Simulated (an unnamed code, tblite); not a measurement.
Cost and result up the ladder for Cu(CNMe)H (C2H4CuN) (8 atoms). Charge 0, multiplicity 1. Geometry: PBE0-D4/def2-SVP.

Cartesian coordinates in Å:
```
Cu -1.184 1.456 2.042
C -0.390 0.483 0.674
N 0.108 -0.134 -0.181
C 0.707 -0.868 -1.219
H 0.042 -0.892 -2.095
H 0.898 -1.900 -0.888
H 1.661 -0.403 -1.507
H -1.840 2.257 3.175
```

The unnamed code on 4 threads of Arm Neoverse V1 on a shared host; xTB runs through tblite. Times are rough, summed over both states, and most runs start from the orbitals of an earlier one. PBE0-D4/def2-TZVP serves as the yardstick here, not as an exact answer. The other state is a doublet.

The xTB rows come from tblite.

Raw xTB energies of ions are shifted by several eV.

```
                            level  functions  wall time  vertical IE (eV)  difference from PBE0-D4/def2-TZVP (eV)
                         GFN1-xTB         29          -             13.26                                    5.15
                         GFN2-xTB         25          -             12.98                                    4.87
                 PBE-D4/def2-TZVP        162      6.1 s              8.31                                    0.21
                PBE0-D4/def2-TZVP        162      6.6 s              8.11                                    0.00
r2SCAN-D4/def2-TZVP (with forces)        162       11 s              8.21                                    0.11
```
